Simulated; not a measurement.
The numbers below are computed, except where a source is named.
Mn I, configuration [Ar] 3d4.5 4s2 4p0.5 (fractional occupations, a model configuration). Code: a radial shooting solver on a logarithmic mesh with Libxc functionals. Model: scalar-relativistic Kohn-Sham, r2SCAN, spin-unpolarised, spherical densities, finite nucleus; meta-GGA in the generalised Kohn-Sham scheme; Fermi nuclear charge, rms radius 3.7057 fm.

X-ray form factor f0, the Fourier transform of the density (f0(0) = 25):

sin(theta)/lambda (1/angstrom)  f0 (electrons)
0.05                                    24.223
0.1                                     22.465
0.15                                    20.543
0.2                                     18.775
0.25                                    17.169
0.3                                     15.679
0.4                                     13.019
0.5                                     10.872
0.6                                      9.279
0.8                                      7.376
1                                        6.355
1.25                                     5.398
1.5                                      4.492
2                                        2.965

Cost: the calculation behind this took 0.09 s on one thread (processor not recorded).
